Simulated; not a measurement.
Program: an electronic-structure code. Geometries: PBE0-D4/def2-TZVP. ΔE: electronic, gas phase. CCSD(T)/CBS adds triple-zeta CCSD(T) − MP2 to the extrapolated MP2 energy (def2 sets, frozen cores). DFT in def2-TZVPP. B3LYP here is the variant with VWN-RPA as its local correlation; programs differ in this. One conformer a species, not always the lowest.

`F[SiH2]N[SiH2]Cl` + `BN(C)[SiH2]Cl` → `CN([SiH2]Cl)[SiH2]Cl` + `BN[SiH2]F`  (redistribution)

Question: Is it downhill or uphill in electronic energy at CCSD(T)/CBS, and by how much? (Estimate.)

Answer: Computed: Uphill: ΔE = +7.1 kJ/mol.

Question: What do these levels give: r2SCAN-D4, PBE0-D4, B3LYP-D4, ωB97X-V, B2PLYP, r2SCAN, HF/def2-TZVPP, MP2/def2-TZVPP, SCS-MP2/def2-TZVPP, CCSD/def2-TZVPP, HF/CBS(def2), CCSD/CBS(def2)? (An estimate is asked.)

Answer: The calculation gave: r2SCAN-D4 7.5, PBE0-D4 6.8, B3LYP-D4 5.8, ωB97X-V 6.3, B2PLYP 7.9, r2SCAN 8.2, HF/def2-TZVPP 6.1, MP2/def2-TZVPP 6.7, SCS-MP2/def2-TZVPP 6.7, CCSD/def2-TZVPP 7.1, HF/CBS(def2) 6.1, CCSD/CBS(def2) 7.0 kJ/mol.

Largest T1 diagnostic among the species: 0.012.

Wall-clock times of runs on species here: PBE0-D4/def2-TZVP vibrational analysis (3 runs), 92 s to 3.1 min each. They ran on 2 to 4 threads of Arm Neoverse V2 or Intel Xeon Platinum 8259CL (where recorded). Some shared hosts; development build.
